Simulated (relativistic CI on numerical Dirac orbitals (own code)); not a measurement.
**Level scheme of Mt33+**

Computed by Dirac-Coulomb-Breit CI, separate exchange-only KLI orbitals for each configuration, a model potential for QED, unscaled Slater integrals (own radial code, finite nucleus).

Configurations in the expansion (outside the closed core [Kr] 4d10): 4f14 5s2 5p6 5d8, 4f14 5s2 5p6 5d7 5f, 4f14 5s2 5p5 5d9, 4f14 5s2 5p6 5d7 6s, 4f14 5s2 5p6 5d7 5g, 4f14 5s2 5p5 5d8 5f, 4f14 5s 5p6 5d9, 4f14 5s2 5p6 5d6 5f 6s, 4f14 5s2 5p6 5d7 6p, 4f14 5s2 5p5 5d8 5g, 4f14 5s 5p6 5d8 5f, 4f14 5s2 5p6 5d6 6s 6p, 4f14 5s2 5p6 5d7 6d, 4f14 5s2 5p5 5d8 6s, 4f14 5s2 5p6 5d7 6f, 4f14 5s2 5p6 5d7 7p, 4f14 5s2 5p5 5d8 6d, 4f13 5s2 5p6 5d9, 4f14 5p6 5d9 5f, 4f14 5s2 5p6 5d6 6s2, 4f14 5s2 5p6 5d5 5f 6s2, 4f14 5s2 5p6 5d5 5g 6s2, 4f14 5s2 5p5 5d6 5f 6s2, 4f14 5p6 5d10, 4f14 5p5 5d10 5f, 4f14 5p6 5d9 6s, 4f14 5p5 5d10 6s, 4f14 5p5 5d9 5f 6s. Double excitations out of closed p, d and f shells are left out; levels of such configurations are missing from the list, as are those of other unlisted configurations, and high levels can miss mixing partners. These lack a partner that the ground configuration has and come out too high: 4f14 5s2 5p5 5d8 5g, 4f14 5s2 5p5 5d8 6d.

The lowest level is 4f14 5s2 5p6 5d8 3F_4, with 84 % of that term; Hund's rules for 4f14 5s2 5p6 5d8 give 3F with J = 4, in agreement.

| No. | Configuration | Term | J | E (cm⁻¹) | % | Next component (%) | Lifetime (s) |
| --- | --- | --- | --- | --- | --- | --- | --- |
| 1 | 4f14 5s2 5p6 5d8 | 3F | 4 | 0 | 84 | 15 1G |  |
| 2 | 4f14 5s2 5p6 5d8 | 1D | 2 | 22326 | 48 | 43 3P | 6.88e+01 |
| 3 | 4f14 5s2 5p6 5d8 | 1S | 0 | 78865 | 51 | 49 3P | 1.57e-01 |
| 4 | 4f14 5s2 5p6 5d8 | 3F | 3 | 249200 | 100 |  | 2.76e-06 |
| 5 | 4f14 5s2 5p6 5d8 | 3P | 2 | 272713 | 50 | 29 3F | 4.80e-06 |
| 6 | 4f14 5s2 5p6 5d8 | 3P | 1 | 282313 | 99 |  | 4.10e-06 |
| 7 | 4f14 5s2 5p6 5d8 | 1G | 4 | 286140 | 84 | 15 3F | 9.81e-06 |
| 8 | 4f14 5s2 5p6 5d8 | 3F | 2 | 517737 | 62 | 32 1D | 1.77e-06 |
| 9 | 4f14 5s2 5p6 5d8 | 3P | 0 | 582307 | 50 | 49 1S | 1.35e-06 |
| 10 | 4f14 5s2 5p5 5d9 | 3D° | 3 | 1511429 | 25 | 22 4f14 5s2 5p6 5d7 5f 3D° | 1.08e-10 |
| 11 | 4f14 5s2 5p5 5d9 | 3F° | 4 | 1513588 | 25 | 19 4f14 5s2 5p6 5d7 5f 3G° | 4.46e-10 |
| 12 | 4f14 5s2 5p5 5d9 | 1D° | 2 | 1514290 | 30 | 23 3P° | 6.68e-11 |
| 13 | 5d7(4F) 5f | 5G° | 5 | 1524269 | 30 | 22 3G° | 1.31e-08 |
| 14 | 4f14 5s2 5p5 5d9 | 3F° | 4 | 1527478 | 62 | 10 4f14 5s2 5p6 5d7 5f 3G° | 6.12e-11 |
| 15 | 5d7(2G) 5f | 3P° | 2 | 1534135 | 23 | 21 5P° | 9.18e-10 |
| 16 | 5d7(4F) 5f | 5H° | 6 | 1540021 | 23 | 23 3H° | 1.73e-04 |
| 17 | 5d7(2P) 5f | 3D° | 1 | 1544406 | 52 | 12 5D° | 6.60e-10 |
| 18 | 5d7(4F) 5f | 3I° | 7 | 1544751 | 32 | 21 3K° | 2.55e-02 |
| 19 | 5d7(2D) 5f | 3F° | 2 | 1548474 | 34 | 17 3D° | 6.05e-11 |
| 20 | 5d7(2P) 5f | 3G° | 4 | 1556604 | 30 | 21 1G° | 1.09e-09 |
| 21 | 5d7(2D) 5f | 3G° | 3 | 1560942 | 21 | 21 3F° | 4.19e-11 |
| 22 | 5d7(2P) 5f | 3F° | 3 | 1565530 | 32 | 16 3G° | 1.04e-10 |
| 23 | 5d7(2D) 5f | 3P° | 0 | 1577030 | 59 | 34 5D° | 4.09e-09 |
| 24 | 5d7(4F) 5f | 3H° | 6 | 1588043 | 44 | 27 5G° | 1.23e-05 |
| 25 | 5d7(4F) 5f | 5I° | 8 | 1591901 | 55 | 38 3K° | 7.20e-04 |
| 26 | 5d7(2D) 5f | 3F° | 3 | 1594180 | 33 | 16 3G° | 2.18e-10 |
| 27 | 4f14 5s2 5p6 5d7 5f | 3G° | 5 | 1595203 | 23 | 21 3H° | 4.63e-09 |
| 28 | 5d7(2P) 5f | 3D° | 1 | 1596405 | 30 | 27 3P° | 1.28e-10 |
| 29 | 5d7(2G) 5f | 3I° | 7 | 1604522 | 41 | 41 5H° | 2.55e-04 |
| 30 | 5d7(4F) 5f | 3D° | 2 | 1604731 | 34 | 20 1D° | 1.55e-10 |

Energies count from the lowest computed level; ° marks odd parity; lifetimes are radiative, by E1, M1, E2, M2, E3 decay to levels of this space only. Percentages are summed over parent terms; the parents shown are those of the largest component, closed shells are left out there.

The mean weight of the leading LS term, summed over parents, in these 30 levels is 46 %, and that of the leading jj configuration (from the same eigenvectors) 86 %, so jj coupling describes them better and the LS labels are nominal.

At this charge energies of transitions that change n are usually good to better than 1 %, and those within a shell (Δn = 0) to a few per cent. Terms inside the open d or f shell come out 10 to 20 % too wide with unscaled integrals.

LS names give the leading component of a level, which can be under half, so a name can repeat, a term be missing and a line seem to break the LS rules.

The calculation behind this took 9.8 s of wall time on one thread of Arm Neoverse V1. The host was shared with other jobs.
